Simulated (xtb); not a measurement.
xtb input:

```bash
xtb mol.xyz --gfn 1 --opt tight --chrg 0 --uhf 0
```
mol.xyz:
```
3

Cd     0.00000000     0.00000000     0.00000000
I     -0.00000000    -0.00000000    -2.61217278
I      0.00000000     0.00000000     2.61217278
```

Question: Which total energy does the run end on?

Answer: -8.82708 Eh (GFN1-xTB).
